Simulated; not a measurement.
Results of a calculation; reference values are marked as such.
The americium ion Am66+, 29 electrons, occupied as [Ar] 3d10 4s1. Code: a radial shooting solver on a logarithmic mesh with Libxc functionals. Model: scalar-relativistic Kohn-Sham, exchange-only LDA, spin-polarised, spherical densities, point nucleus; open shells are filled with parallel spins first (spin-orbit coupling, left out, can overturn this in heavy ions).

Radial electron density D(r) = 4 pi r^2 rho(r):

r (bohr),D(r) (e/bohr),spin D(r)
0.001523,43.67,0.230
0.001703,49.53,0.258
0.001921,56.43,0.290
0.002165,63.94,0.324
0.002422,71.45,0.355
0.002731,79.96,0.389
0.003079,88.80,0.420
0.003444,97.18,0.446
0.003883,106.1,0.467
0.004343,114.0,0.479
0.004897,121.8,0.481
0.005521,128.4,0.469
0.006176,133.3,0.442
0.006963,136.7,0.397
0.007851,138.0,0.335
0.008781,137.3,0.264
0.009901,134.7,0.180
0.01116,130.5,0.0974
0.01249,126.0,0.0347
0.01408,121.6,-0.00121
0.01575,118.9,0.00992
0.01775,118.9,0.0839
0.02002,122.8,0.228
0.02239,130.4,0.420
0.02525,142.2,0.660
0.02846,156.1,0.888
0.03184,168.7,1.03
0.0359,178.7,1.05
0.04015,182.4,0.918
0.04527,178.9,0.623
0.05104,168.3,0.268
0.05709,155.0,0.0248
0.06437,141.7,0.0304
0.07258,134.3,0.413
0.08118,135.2,1.05
0.09153,143.1,1.77
0.1032,152.9,2.14
0.1154,157.0,1.91
0.1301,150.2,1.10
0.1456,131.9,0.276
0.1641,103.2,0.0192
0.1851,72.03,0.904
0.207,46.79,2.59
0.2334,27.29,4.48
0.2631,15.35,5.45
0.2943,8.922,5.10
0.3318,4.860,3.74
0.3741,2.406,2.15
0.4185,1.070,1.02
0.4718,0.3606,0.353
0.5278,0.1023,0.102
0.595,0.01972,0.0197
0.6709,0.002691,0.00269
0.7504,0.0002966,0.000297

D(r) has 3 maxima, at r = 0.00798, 0.0405, 0.115 bohr, and minima at 0.0168, 0.0755 bohr, inside which lie 1.86, 10.95 electrons.

Time and hardware: the run behind this took 0.16 s of wall time on one thread (processor not recorded).
